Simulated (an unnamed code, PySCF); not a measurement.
Reaction R1 + 2 R2 → P1 + P2, each structure at its B3LYP-D3(BJ)/def2-TZVP stationary point, reached from a drawn start (curvature not checked).
P1: H4O4Ti (SMILES [OH][Ti]([OH])([OH])[OH]), charge 0, multiplicity 1.
R1, H2O2Ti (SMILES [OH][Ti][OH]) (charge 0, multiplicity 3, Z-matrix in Å and degrees):
```
Ti
O 1 1.8246
H 2 0.9548 1 169.00
O 1 1.8246 2 164.83 3 0.13
H 4 0.9548 1 168.98 2 0.03
```
P2: H2 (SMILES [H][H]), charge 0, multiplicity 1.
R2: H2O (SMILES O), charge 0, multiplicity 1.

| level | reaction energy (kcal/mol) | cost |
|---|---|---|
| HF/def2-SVP | -29.86 | - |
| HF/def2-TZVPP | -35.19 | - |
| HF/def2-QZVPP | -34.24 | - |
| SVWN5/def2-TZVPP | -108.72 | ×0.4 |
| PBE-D3(BJ)/def2-TZVPP | -98.02 | ×1 |
| BLYP/def2-TZVPP | -95.00 | ×0.8 |
| revPBE-D4/def2-TZVPP | -97.45 | ×0.9 |
| B3LYP/def2-TZVPP | -83.79 | ×0.8 |
| B3LYP-D3(BJ)/def2-TZVPP | -87.20 | ×0.8 |
| PBE0/def2-TZVPP | -80.53 | ×1 |
| PBE0-D3(BJ)/def2-TZVPP | -82.25 | ×1 |
| PBE0-D4/def2-TZVPP | -82.57 | ×1 |
| BHLYP-D4/def2-TZVPP | -70.17 | ×0.9 |
| M06-2X/def2-TZVPP | -75.21 | - |
| CAM-B3LYP-D4/def2-TZVPP | -82.85 | ×0.8 |
| B2PLYP/def2-TZVPP | -85.83 | ×1 |
| B2PLYP-D3(BJ)/def2-TZVPP | -87.56 | ×1 |
| MP2/def2-TZVPP | -84.78 | - |
| RI-MP2/def2-QZVPP | -82.78 | ×0.8 |
| CCSD(T)/def2-TZVPP | -80.60 | ×5* |

P less R. No zero-point or thermal terms; singlets are restricted closed shells; open shells are unrestricted; no spin–orbit coupling. One arrangement of each flexible species, with no search for the lowest. The spin states of the d-block species are the ones drawn and need not be the lowest.

Correlated levels freeze the cores.

Programs: unnamed code (Gaussian orbitals); PySCF for M06-2X and the D3/D4 terms. All values are computed, each at the level named.

Costs are rough ratios of core time to PBE/def2-TZVPP (about 2.1 min over the structures, on one shared machine); a dash marks a level with no comparable run of its own. A star marks coupled-cluster runs past 200 virtual orbitals, where the program's memory plan changes under this machine's limit, so their costs aren't comparable with smaller runs.

The unnamed code is a first-principles code.
